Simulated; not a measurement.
Reactions of C₂H₈SSi₂ (`C=C[SiH2][SiH2]S`).

Gas-phase electronic energies from the program, PBE0-D4/def2-TZVP geometries. CBS: MP2 limit from def2 TZ/QZ plus the TZ coupled-cluster correction, frozen cores. This one scheme is used for every species, atoms too. DFT in def2-TZVPP. No spin–orbit coupling; open shells (•) take unrestricted orbitals. Spin–orbit coupling would lower the free atoms: a little for C, S, Si. Bonds to Ge are less sure, by a few kJ/mol each and by 10 to 20 or more in all where they break to atoms, as the def2 sets lack core-valence functions. Scalar relativity is left out up to krypton. Each species was taken in one conformer, which may not be the lowest.

```csv
reaction,ωB97X-V (eV),ωB97M-V (eV)
`C=C[SiH2][SiH2]S` + GeH₄ → `S[SiH2][SiH2][GeH3]` + ethylene,-0.21,-0.20
`C=C[SiH2][SiH2]S` + silanol → `C=C[SiH2]O[SiH3]` + `[SiH3]S`,-1.11,-1.14
`C=C[SiH2][SiH2]S` → `[SiH3][SiH2]CC=S`,0.85,0.86
`C=C[SiH2][SiH2]S` + `OCS` → `OCS[SiH2]S` + `C=C[SiH3]`,-0.72,-0.78
`C=C[SiH2][SiH2]S` → 2 C• + 8 H• + S• + 2 Si•,46.56,46.41
`C=C[SiH2][SiH2]S` + H₂ → `[SiH3][SiH2]S` + ethylene,-0.21,-0.18
`C=C[SiH2][SiH2]S` + `O[SiH2]O` → `O[SiH2]O[SiH2]S` + `C=C[SiH3]`,-1.19,-1.23
`C=C[SiH2][SiH2]S` + `N[SiH](Cl)Cl` → `C=C[SiH2]N[SiH](Cl)Cl` + `[SiH3]S`,-0.59,-0.64
`C=C[SiH2][SiH2]S` + H₂O → `O[SiH2][SiH2]S` + ethylene,-0.83,-0.83
`C=C[SiH2][SiH2]S` + H₂O → `C=C[SiH2][SiH2]O` + H₂S,-0.23,-0.21
```

Problem. Give the CCSD(T)/CBS values in the same order. (Estimate.)

Solution. The calculation gave: -0.24, -1.11, 0.86, -0.74, 46.32, -0.17, -1.19, -0.60, -0.77, -0.16 eV.

Largest T1 diagnostic: 0.016, for `[SiH3][SiH2]CC=S`.

Wall-clock times of runs on species here (2 to 14 atoms): PBE0-D4/def2-TZVPP single point (21 runs), 0.05 to 6.5 s each on 2 to 4 threads, plus one NVIDIA H100 GPU for one of the runs; PBE0-D4/def2-TZVP vibrational analysis (15 runs), 0.15 s to 5.7 min each on 2 to 4 threads. They ran on various AMD EPYC, Arm Neoverse and Intel Xeon processors (where recorded). Some hosts and some GPUs were shared, and the program was a development build.
